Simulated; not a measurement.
Input (CCSD(T)/def2-SVP):

Input:
```yaml
crystal:
  periodic: [false, false, false]
  atoms:
    - {symbol: Ce, position_ang: [0.03012061, 0.11674394, 0.06311821]}
    - {symbol: O, position_ang: [1.18509916, -0.17020471, -1.31438552]}
    - {symbol: O, position_ang: [-1.40347359, -0.67618887, 0.85677852]}
basis:
  gaussian:
    orbitals: def2-SVP
magnetization: {spin_polarized: false}
correlation: {method: ccsd_t, electrons: outside_noble_gas}
```

Output:

```
Functional definition: HF
integrals: 0.14 GiB planned
920 factors; integrals over basis functions are off by at most 6.1e-4 eV
mean field: 0.37 GiB planned
mean field evaluation 1: about -16934.4506 eV, gradient 1.2e2 eV
mean field evaluation 2: about -16934.6088 eV, gradient 1.2e2 eV
mean field evaluation 4: about -16955.5704 eV, gradient 4.1e1 eV
mean field evaluation 8: about -16958.5466 eV, gradient 1.3e0 eV
mean field evaluation 16: about -16958.6465 eV, gradient 2.5e-6 eV
mean field evaluation 32: about -16946.1339 eV, gradient 1.7e1 eV
mean field evaluation 64: about -16943.9809 eV, gradient 7.9e-3 eV
mean field evaluation 96: about -16940.7495 eV, gradient 5.9e0 eV
mean field evaluation 128: about -16948.9535 eV, gradient 2.6e0 eV
mean field evaluation 160: about -16945.1329 eV, gradient 8.5e-2 eV
mean field evaluation 192: about -16940.3796 eV, gradient 3.0e-2 eV
mean field -16958.64649433 eV, -623.2187636831 hartree, gradient 1.7e-6 eV, S^2 0.000000; 1 other end points of the search recorded, 0 dependent functions left out
15 core orbitals not correlated, not the lowest: weight in the atoms' cores, before any rotation towards them, 0.560 or more for the frozen orbitals, at most 0.437 for the correlated occupied ones
reference -16958.64649433 eV, -623.2187636831 hartree; 8, 8 occupied and 83, 83 virtual orbitals, 920 factors
second order -14.25237537 eV of doubles, -0.00000000 eV of singles
coupled cluster: 0.30 GiB planned
cycle   1  -12.38763967 eV  change     1.9e0 eV  update   2.3e-1
cycle   2  -13.31903912 eV  change   -9.3e-1 eV  update   1.4e-1
cycle   3  -13.42571536 eV  change   -1.1e-1 eV  update   4.3e-2
cycle   4  -13.43645188 eV  change   -1.1e-2 eV  update   1.7e-2
cycle   5  -13.42093304 eV  change    1.6e-2 eV  update   4.4e-3
cycle   6  -13.42502298 eV  change   -4.1e-3 eV  update   2.1e-3
cycle   7  -13.42517084 eV  change   -1.5e-4 eV  update   7.3e-4
cycle   8  -13.42440261 eV  change    7.7e-4 eV  update   4.2e-4
cycle   9  -13.42456827 eV  change   -1.7e-4 eV  update   1.7e-4
cycle  10  -13.42469300 eV  change   -1.2e-4 eV  update   8.3e-5
cycle  11  -13.42463211 eV  change    6.1e-5 eV  update   4.1e-5
cycle  12  -13.42463172 eV  change    3.9e-7 eV  update   1.8e-5
perturbative correction -0.80180635 eV, -0.0294658398 hartree
Total energy: -16972.87293239 eV, -623.7415756390 hartree
```
